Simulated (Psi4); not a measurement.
CH₄N, doublet, geometry from GFN2-xTB.

Psi4 was given this input:
```
memory 2 GB

molecule mol {
0 2
C     0.119698    0.720717   -0.007638
N    -0.084842   -0.657662    0.006840
H    -0.519385   -1.000904    0.852403
H    -0.528370   -1.017213   -0.827202
H     0.466667    1.157685    0.909412
H     0.456791    1.139761   -0.936660
}

set {
  basis pcseg-2
  reference uks
}

energy('tpss')
print_variables()
```

**Question.** Estimate the <S^2> that TPSS/pcseg-2 run with Psi4 returns for this input.

**Answer.** 0.754

**Question.** What is the nuclear repulsion energy at this geometry?

**Answer.** 37.2573 Eh

The <S^2> belongs to the state on which the SCF converged, which isn't shown to be the lowest. The nuclear repulsion energy depends only on the nuclear charges and positions, not on the functional, basis or electronic state.
